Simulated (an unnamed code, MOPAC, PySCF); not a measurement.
Complex: H2 (SMILES [H][H]) (first 2 atoms) with C3H6O (SMILES CC(C)=O); geometry from B3LYP-D3(BJ)/def2-TZVP, rigid monomers moved along the line of their centres of mass till H2···O6 is 2.33 Å.
(charge 0, multiplicity 1):
```json
[
 {"atom": "H", "x (Å)": "-0.3482", "y (Å)": "-0.2317", "z (Å)": "-0.3703"},
 {"atom": "H", "x (Å)": "-0.2552", "y (Å)": "-0.4321", "z (Å)": "0.3424"},
 {"atom": "C", "x (Å)": "0.4370", "y (Å)": "-0.3054", "z (Å)": "4.8886"},
 {"atom": "C", "x (Å)": "0.2474", "y (Å)": "-0.0064", "z (Å)": "3.4183"},
 {"atom": "C", "x (Å)": "0.3094", "y (Å)": "1.4494", "z (Å)": "3.0139"},
 {"atom": "O", "x (Å)": "0.0560", "y (Å)": "-0.8862", "z (Å)": "2.6107"},
 {"atom": "H", "x (Å)": "1.4284", "y (Å)": "0.0238", "z (Å)": "5.2106"},
 {"atom": "H", "x (Å)": "-0.2904", "y (Å)": "0.2495", "z (Å)": "5.4862"},
 {"atom": "H", "x (Å)": "0.3290", "y (Å)": "-1.3720", "z (Å)": "5.0703"},
 {"atom": "H", "x (Å)": "0.2113", "y (Å)": "1.5455", "z (Å)": "1.9355"},
 {"atom": "H", "x (Å)": "-0.4927", "y (Å)": "2.0057", "z (Å)": "3.5060"},
 {"atom": "H", "x (Å)": "1.2512", "y (Å)": "1.8953", "z (Å)": "3.3429"}
]
```

Interaction energies are E(AB) − E(A) − E(B) at the monomers' geometry in the complex; basis-set methods are counterpoise corrected. Rows marked so take none.

Frozen-core correlation. Rows in 3-21G, 6-31G*, STO-3G carry no dispersion term and start afresh at each structure (6-31G* with six Cartesian d functions). MP2/6-31G* freezes PySCF's default core. The state that PM3 reach isn't checked.

Codes used: unnamed code; MOPAC for PM3 (differences of heats of formation); PySCF for 3-21G rows, 6-31G* rows, STO-3G rows, the dispersion terms. Values without a source in brackets are computed.

Other levels give for the interaction energy: PBE/def2-TZVPPD -17.6; B3LYP/def2-TZVPPD 4.2; B3LYP-D3(BJ)/def2-TZVPPD -26.1; wB97M-V/def2-TZVPPD -22.0; CCSD(T)/aug-cc-pVDZ -9.1 meV.

What do these common cheap choices give for the same quantity: PM3, HF/STO-3G (no counterpoise), HF/3-21G (no counterpoise), HF/6-31G* (no counterpoise), B3LYP/6-31G*, B3LYP/6-31G* (no counterpoise), M06-2X/6-31G* (no counterpoise), MP2/6-31G*?

PM3 29.9; HF/STO-3G (no counterpoise) -5.9; HF/3-21G (no counterpoise) -71.4; HF/6-31G* (no counterpoise) 5.3; B3LYP/6-31G* 9.5; B3LYP/6-31G* (no counterpoise) -40.7; M06-2X/6-31G* (no counterpoise) -54.8; MP2/6-31G* 23.7 meV. They span -71.4 to 29.9 meV.
